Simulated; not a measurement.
CuCClO⁺, that is Cu(CO)Cl with one electron fewer, relaxed as a doublet with UKS r2SCAN-D4/def2-TZVP, starting from the r2SCAN-D4/def2-TZVP geometry of the neutral singlet. Force threshold 0.02 eV/Å.

Start:

| atom | x (Å) | y (Å) | z (Å) |
| --- | --- | --- | --- |
| Cu1 | 0.352 | -0.523 | 0.172 |
| C2 | -0.603 | 0.894 | -0.294 |
| O3 | -1.214 | 1.801 | -0.593 |
| Cl4 | 1.465 | -2.173 | 0.715 |

| step | energy (eV) | largest force component (eV/Å) | SCF passes |
| --- | --- | --- | --- |
| 1 | -60238.5215 | 3.831 | 29 |
| 2 | -60238.6085 | 1.325 | 134 |
| 3 | -60238.6641 | 0.384 | 59 |
| 4 | -60238.6683 | 0.081 | 82 |
| 5 | -60238.6685 | 0.006 | 66 |
| 6 | -60238.6685 | 0.008 | 63 |
| 7 | -60238.6685 | 0.013 | 68 |
| 8 | -60238.6686 | 0.027 | 83 |
| 9 | -60238.6731 | 0.120 | 52 |
| 10 | -60238.7010 | 0.150 | 50 |
| 11 (rejected) | -60238.6939 | 0.690 | 38 |
| 12 | -60238.7120 | 0.255 | 38 |
| 13 | -60238.7140 | 0.010 | 34 |

Force components are those of the run's own axes.

End:

```xyz
4

Cu    0.173   -0.623    0.456
C    -0.649    0.924   -0.277
O    -1.114    1.834   -0.728
Cl    1.591   -2.135    0.549
```

By distances, no bond broke or formed. The bond that changes most is Cu1–C2, from 1.77 to 1.90 Å (atoms count from 1).

The force fell under the threshold at step 5, but the optimiser went on and released 0.046 eV more. No frequencies were taken in this run, so the end may be a saddle point.

It took 1.9 min on 4 threads of Arm Neoverse V2 on a shared host.
